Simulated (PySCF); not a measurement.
# Telling isomers of C7H12BN apart by NMR

[PySCF 2.14.0 with density-fitted response routines: NMR shieldings at PBE0/pcSseg-1/GIAO; PBE0-D3(BJ)/def2-SVP structure; non-relativistic Hamiltonian; equivalent nuclei averaged; a single conformation; no solvent model]

References, each an isolated molecule treated in the same way: ¹H, ¹³C against TMS. Where no couplings were computed, multiplicities follow the n + 1 count of equivalent neighbours, and m marks all less simple cases (inequivalent or close neighbours, rings, F or P nearby). Couplings to H on boron are left out. Carbons bonded to boron are broad in practice. Shifts are as computed. Against solution values, carbons near 30 ppm lie about +2 ppm off and those near 130 ppm about +5 ppm. Of 1309 compounds with measured shifts, 239 miss one by over three times the rms of a fit or turn the order of signals round; such compounds aren't used in these exercises.

(1) Tabulate the signals of `CC[BH2-][n+]1ccccc1`, `CC1CCB(C#N)CC1`, `CB(C)C(C#N)=C(C)C`, `CC#C[BH2-][N+]#CCCC`, `Bc1cccn1C(C)C` and their relative energies.

(2) What is the quickest way to tell CC#C[BH2-][N+]#CCCC from Bc1cccn1C(C)C?

(3) What is the quickest way to tell CC[BH2-][n+]1ccccc1 from CB(C)C(C#N)=C(C)C?

(4) What is the quickest way to tell CB(C)C(C#N)=C(C)C from CC#C[BH2-][N+]#CCCC?

## Answers

(1) 
```tsv
SMILES	carbon types	δC	δH	E rel. (kcal/mol)
CC[BH2-][n+]1ccccc1	5×CH 1×CH2 1×CH3	154.0, 143.2, 129.7, 27.8, 15.2	8.93 (d, 2H), 7.81 (t, 1H), 7.39 (m, 2H), 3.07 (br, 2H), 1.04 (t, 3H), 0.51 (m, 2H)	6.8
CC1CCB(C#N)CC1	1×C 1×CH 4×CH2 1×CH3	131.5, 34.3, 32.9, 31.4, 24.6	2.03 (m, 2H), 1.70 (m, 2H), 1.18 (m, 1H), 1.04 (m, 3H), 0.94 (m, 2H), 0.91 (m, 2H)	0.0
CB(C)C(C#N)=C(C)C	3×C 4×CH3	179.3, 125.0, 124.8, 28.8, 25.8, 16.9	2.31 (s, 3H), 2.01 (s, 3H), 1.18 (s, 6H)	15.9
CC#C[BH2-][N+]#CCCC	3×C 2×CH2 2×CH3	118.5, 96.8, 93.3, 22.1, 19.9, 15.7, 6.1	2.71 (br, 2H), 2.18 (t, 2H), 1.80 (s, 3H), 1.72 (m, 2H), 1.10 (t, 3H)	54.5
Bc1cccn1C(C)C	1×C 4×CH 2×CH3	148.0, 141.1, 132.8, 116.8, 47.9, 25.7	7.26 (m, 1H), 7.18 (m, 1H), 6.59 (m, 1H), 6.28 (br, 2H), 5.02 (sept, 1H), 1.36 (d, 6H)	14.7
```

Energies are electronic energies at PBE0/pcSseg-1 on these geometries, without zero-point or thermal terms, each for the one conformer computed, which needn't be the lowest.

(2) Count the carbon signals: 7 against 6. The first has an sp3 CH2 at 22.1 ppm, the second an aromatic CH at 141.1 ppm. Their most deshielded carbons lie at 118.5 and 148.0 ppm. In the proton spectra the most deshielded non-exchanging signals are 2.71 (br, 2H) and 7.26 (m, 1H).

(3) Count the carbon signals: 5 against 6. The first has an aromatic CH next to a ring nitrogen at 154.0 ppm, the second a fully substituted alkene carbon (C) at 179.3 ppm. In the proton spectra the most deshielded non-exchanging signals are 8.93 (d, 2H) and 2.31 (s, 3H).

(4) Count the carbon signals: 6 against 7. The first has a fully substituted alkene carbon (C) at 179.3 ppm, the second an sp3 CH2 at 22.1 ppm. Their most deshielded carbons lie at 179.3 and 118.5 ppm.

Timing: 5 timed runs behind this (PBE0/pcSseg-1 NMR shielding; inputs of 21 atoms) needed 28 s to 2.3 min of wall time each (median 77 s), on one thread of various Arm Neoverse and Intel Xeon processors. The hosts were shared, so the times are rough.
